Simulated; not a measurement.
Fractional charge and spin in the 6p shell of berkelium: the spin-up occupation runs from 2 to 3 and the spin-down occupation from 2 to 3; the fullest corner is Bk+, [Hg] 5f(up 4.5, down 4.5) 7s(up 0.5, down 0.5) 6p(up 3, down 3). All-electron calculation, scalar-relativistic Kohn-Sham, BLYP, spin-polarised, spherical densities, finite nucleus; Fermi nuclear charge, rms radius of each element as measured or else 0.836 A^(1/3) + 0.57 fm. Program: a radial shooting solver on a logarithmic mesh with Libxc functionals. Energy (eV) above the fullest corner. The planes named below are the two flat planes that join the four corners, with an edge along up + down = one added electron.

| down \ up | 2 | 2.5 | 3 |
|---|---|---|---|
| 2 | 82.733 | 57.604 | 35.397 |
| 2.5 | 57.604 | 35.565 | 16.346 |
| 3 | 35.397 | 16.346 | 0.000 |

Corners above the fullest one (they belong to Bk2+ and the next ion): (up 3, down 2) 35.397 eV, (up 2, down 3) 35.397 eV, (up 2, down 2) 82.733 eV. With half an added electron in each spin the energy lies 0.168 eV from the planes, and with half an added electron in spin up alone -1.460 eV. The planes are only a guide here: the flat-plane condition holds for ground states with one frontier orbital, while this shell lies below other occupied shells, so the corners above the fullest one are inner-hole states and not the ground states of those ions.

Timing: 6 timed runs behind this took 0.52 to 0.69 s of wall time each (median 0.54 s), on one thread (processor not recorded).
